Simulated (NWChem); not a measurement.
BH$_{2}$OCl$_{3}$; SMILES of its parts ClB(Cl)Cl.O

```xyz
7

B      0.0445    -0.0003    -0.0857
Cl    -0.8585    -1.5259     0.3467
Cl     1.7931    -0.0119     0.3016
Cl    -0.8383     1.5370     0.3469
O     -0.0644     0.0005    -1.7385
H     -0.5871     0.7909    -1.9630
H     -0.5974    -0.7830    -1.9630
```
Atoms are numbered in this order, from 1.

Program: NWChem. Coordinates come from a PBE0/def2-SVP optimisation. Atomic charges in e: unrestrained fits to the electrostatic potential beside Mulliken populations; buried atoms are poorly determined by the fit.

Problem. Predict the results for B3LYP/def2-SVP. Quantities: ESP B1; Mulliken B1; ESP Cl2; Mulliken Cl2; ESP Cl3; Mulliken Cl3; ESP Cl4; Mulliken Cl4; ESP O5; Mulliken O5; relative RMS misfit of the potential (%).

Solution. The ESP B1 is 0.32, the Mulliken B1 is 0.06 and the ESP Cl2 comes out as -0.23. The Mulliken Cl2 is -0.16, the ESP Cl3 comes out as -0.18 and the Mulliken Cl3 is -0.10. The ESP Cl4 is -0.22 and the Mulliken Cl4 comes out as -0.16. The ESP O5 comes out as -0.46 and the Mulliken O5 is -0.05. The relative RMS misfit of the potential (%) is 18.
